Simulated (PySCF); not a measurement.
C7H7O (SMILES COc1[c]cccc1), doublet, geometry from GFN2-xTB.

Input for PySCF:
```python
from pyscf import gto, scf, dft

mol = gto.M(
    atom='''
C    -2.773054   -0.089309    0.157777
O    -1.736538    0.618505   -0.473695
C    -0.451503    0.264629   -0.211287
C     0.569840    0.953873   -0.826548
C     1.892731    0.711694   -0.660075
C     2.267775   -0.320469    0.205002
C     1.282768   -1.042490    0.847012
C    -0.060778   -0.765400    0.651514
H    -3.697208    0.363046   -0.198892
H    -2.722603    0.006691    1.247782
H    -2.762885   -1.150135   -0.115017
H     2.643204    1.292107   -1.174947
H     3.312993   -0.540687    0.361041
H     1.557118   -1.843439    1.518795
H    -0.804991   -1.350792    1.170427
''',
    basis='sto-3g',
    charge=0,
    spin=1,
    verbose=4,
)

mf = dft.UKS(mol)
mf.xc = 'camb3lyp'
mf.kernel()
```

Question: What does this run give for the Mulliken (on the basis functions themselves) charges in atom order, dipole moment?

Answer: 
| Quantity | Result |
|---|---|
| Mulliken (on the basis functions themselves) charges in atom order | C1 -0.12, O2 -0.19, C3 0.08, C4 0.01, C5 -0.11, C6 -0.09, C7 -0.09, C8 -0.11, H9 0.10, H10 0.09, H11 0.09, H12 0.09, H13 0.08, H14 0.08, H15 0.08 |
| dipole moment | 1.59 D |

These values belong to the state on which the SCF converged, which isn't shown to be the lowest.
